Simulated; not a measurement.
Trial structure: [InF3]+ (intended: bonds In1–F2, In1–F3, In1–F4), every atom displaced at random, sigma 0.10 A.

```xyz
4

In    -0.0253    -0.0977    -0.2787
F     -1.5387    -1.0405     0.1951
F      0.0041     1.7524    -0.7590
F      1.5599    -0.6143     0.8425
```
Charge +1, spin multiplicity 2.

The numbers are results of PBE0/def2-TZVP with def2 ECPs, unrestricted, not measurements.

After 11 energy evaluations the energy has fallen by 87.4 kJ/mol and the intended bonds are there. The end point (C2v): minimum.

Final geometry:
Bonds (Å): In1–F2 1.996, In1–F3 1.853, In1–F4 1.997; angles (°): F2–In1–F3 149.9, F2–In1–F4 60.5, F3–In1–F4 149.6.

At the end point <S²> = 0.76. Spin–orbit coupling is left out, which matters for heavy atoms. Bonds are judged by distance (1.2 times the sum of covalent radii, 1.32 for bridging hydrogen, 1.5 where pieces are held stiffly; atoms across a flat four-ring of two O, N, S or halogen bridges, and doubly bridged s-block atoms, are not joined).
